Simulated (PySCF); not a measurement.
HF₂O, charge +1, singlet, at a GFN2-xTB geometry. Base run: PySCF with HF/6-311G**.

Geometry (Å):
```xyz
4

F     -0.0210     1.0910    -0.2950
O      0.1592     0.0028     0.4947
F     -0.0500    -1.0957    -0.2731
H     -0.6343     0.0200     1.1552
```
Charge +1, spin multiplicity 1.
All else is at PySCF's defaults.
Base energy -273.70194 Eh.

Variants of this job, named by their change:

| change | ΔE vs base (mEh) | SCF cycles |
|---|---|---|
| base | 0.000 | 12 |
| damp = 0.5; diis_start_cycle = 5 | 0.000 | 14 |
| conv_tol = 1e-6 | 0.000 | 9 |
| init_guess = huckel | 0.000 | 11 |
| diis = off; damp = 0.6 (with mf.diis_start_cycle = 200; with mf.max_cycle = 150) | 0.000 | 47 |
| diis = off (with mf.max_cycle = 100) | 0.000 | 74 |
| diis = off; damp = 0.3 (with mf.diis_start_cycle = 200; with mf.max_cycle = 150) | 0.000 | 27 |
| level_shift = 1.0 (with mf.max_cycle = 100) | 0.000 | 20 |
| init_guess = atom | 0.000 | 12 |
| init_guess = sap | 0.000 | 11 |
| diis_space = 12 | 0.000 | 12 |
| level_shift = 0.1 (with mf.max_cycle = 100) | 0.000 | 12 |
| level_shift = 0.5 (with mf.max_cycle = 100) | 0.000 | 15 |
